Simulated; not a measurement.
Relaxation path of Mg2F4 (start arrangement: trans-bent). Calculation: B3LYP (VWN5)-D3(BJ)/def2-TZVP, restricted.

```xyz
6

Mg     0.0000     0.0000    -1.4100
Mg     0.0000     0.0000     1.4100
F     -1.0890     1.5048    -2.1030
F     -1.0890    -1.5048    -2.1030
F      1.0890     1.5048     2.1030
F      1.0890    -1.5048     2.1030
```
Charge 0, spin multiplicity 1.

Energy above the end point at the optimiser's evaluations (trial steps that it rejected included):

(evaluation, kcal/mol): (1, 109.94); (2, 64.78); (3, 32.61); (5, 11.37); (6, 6.88); (7, 3.48); (8, 2.45); (9, 1.72); (11, 0.93); (12, 0.70); (13, 0.54); (14, 0.42); (16, 0.25); (17, 0.19); (18, 0.14); (19, 0.10); (20, 0.07); (22, 0.03); (23, 0.01); (24, 0.00)

Distances along the way (Å):

| evaluation | F3–F5 | Mg1–Mg2 |
|---|---|---|
| 1 | 4.74 | 2.82 |
| 5 | 3.98 | 3.93 |
| 10 | 5.27 | 5.40 |
| 14 | 6.82 | 6.88 |
| 19 | 8.77 | 8.79 |
| 24 | 10.72 | 10.73 |

Outcome: it ends as separated F2Mg + F2Mg (closest contact F3···F5 10.7 Å), SMILES [F][Mg][F].[F][Mg][F]; no bound minimum reached, the pieces drift apart (D2h). Distances between the pieces and their soft modes are only loosely converged. Another start of this set ends 59.7 kcal/mol lower at this level (planar, 6 bonds (2 F with 1 neighbour, 2 F with 2 neighbours, 2 Mg with 3 neighbours); D2h).
